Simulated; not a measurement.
Reactions of C$_{2}$H$_{7}$NS, SMILES `CC(N)S`.

Calculated with an electronic-structure code (gas phase, PBE0-D4/def2-TZVP geometries, no zero-point term in ΔE). CBS: MP2 limit from def2 TZ/QZ plus the TZ coupled-cluster correction, frozen cores. This one scheme is used for every species. For Se outer-core shells are correlated without core-valence functions, which leaves a few kJ/mol of doubt a bond. Scalar relativity is left out up to krypton. One conformer a species, not always the lowest.

Problem. Order these by ΔE at CCSD(T)/CBS, lowest first. (Estimate.)
A. `CC(N)S` + `BF` → `CC(N)BF` + H₂S
B. `CC(N)S` + `N[SiH3]` → `NC(S)N[SiH3]` + CH₄
C. `CC(N)S` + H₂ → `NCS` + CH₄
D. `CC(N)S` + CH₃SH → `CSC(C)S` + NH₃
E. `CC(N)S` + `O[SiH2][SeH]` → `CO[SiH2][SeH]` + `NCS`

Solution. C (-54.2 kJ/mol), A (-46.1 kJ/mol), D (-32.9 kJ/mol), B (+1.9 kJ/mol), E (+73.2 kJ/mol).

Largest T1 diagnostic: 0.013, for `BF`.

Wall-clock times of runs on species here: PBE0-D4/def2-TZVP vibrational analysis (12 runs), 0.15 s to 4.2 min each. They ran on 2 to 4 threads of various AMD EPYC, Arm Neoverse and Intel Xeon processors (where recorded). Some shared hosts; development build.
